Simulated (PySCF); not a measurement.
**Computed vibrations of [Bi(CN)4]−**

[Bi(CN)4]− (singlet). PySCF 2.14.0, RKS PBE0, Bi def2-SVP with ECP60, C def2-SVP, N def2-SVP; non-relativistic Hamiltonian with scalar-relativistic core potentials where named; density fitting; no spin-orbit coupling. Central differences of gradients.

```xyz
9

Bi    0.0000    0.0000    0.0000
C     1.4308    1.4308    1.4308
N     2.1040    2.1040    2.1040
C    -1.4308   -1.4308    1.4308
N    -2.1040   -2.1040    2.1040
C     1.4308   -1.4308   -1.4308
N     2.1040   -2.1040   -2.1040
C    -1.4308    1.4308   -1.4308
N    -2.1040    2.1040   -2.1040
```

Run from Python with OMP_NUM_THREADS=4. Where DIIS fails, smearing, a level shift and second-order steps follow.
It took 96 s on 4 threads of AMD EPYC (Zen 3), on a shared host.

Task: What are the harmonic wavenumbers and infrared intensities?

Result: Modes are labelled in Td; negative numbers are unstable modes, those under 60 cm⁻¹ near the noise; a finer grid moves soft modes by up to 10 cm⁻¹.
```json
{"cm⁻¹": "-144", "km/mol": "–", "symmetry": "t2"}
{"cm⁻¹": "-144", "km/mol": "–", "symmetry": "t2"}
{"cm⁻¹": "-144", "km/mol": "–", "symmetry": "t2"}
{"cm⁻¹": "42", "km/mol": "0.0", "symmetry": "e"}
{"cm⁻¹": "42", "km/mol": "0.0", "symmetry": "e"}
{"cm⁻¹": "67", "km/mol": "26.6", "symmetry": "t2"}
{"cm⁻¹": "67", "km/mol": "26.6", "symmetry": "t2"}
{"cm⁻¹": "67", "km/mol": "26.6", "symmetry": "t2"}
{"cm⁻¹": "131", "km/mol": "0.0", "symmetry": "t1"}
{"cm⁻¹": "131", "km/mol": "0.0", "symmetry": "t1"}
{"cm⁻¹": "131", "km/mol": "0.0", "symmetry": "t1"}
{"cm⁻¹": "148", "km/mol": "0.0", "symmetry": "e"}
{"cm⁻¹": "148", "km/mol": "0.0", "symmetry": "e"}
{"cm⁻¹": "280", "km/mol": "111.1", "symmetry": "t2"}
{"cm⁻¹": "280", "km/mol": "111.1", "symmetry": "t2"}
{"cm⁻¹": "280", "km/mol": "111.1", "symmetry": "t2"}
{"cm⁻¹": "312", "km/mol": "0.0", "symmetry": "a1"}
{"cm⁻¹": "2279", "km/mol": "32.8", "symmetry": "t2"}
{"cm⁻¹": "2279", "km/mol": "32.8", "symmetry": "t2"}
{"cm⁻¹": "2279", "km/mol": "32.8", "symmetry": "t2"}
{"cm⁻¹": "2284", "km/mol": "0.0", "symmetry": "a1"}
```

Task: Is this a minimum?

Result: No: 3 unstable; the lowest moves the atoms so:
```
Bi   0.02  0.03  0.00
C    0.10 -0.01  0.36
N    0.15  0.14  0.16
C    0.04 -0.07 -0.41
N    0.13  0.12 -0.14
C   -0.40 -0.34  0.03
N   -0.05  0.02  0.03
C   -0.34 -0.40 -0.08
N   -0.03 -0.01 -0.01
```
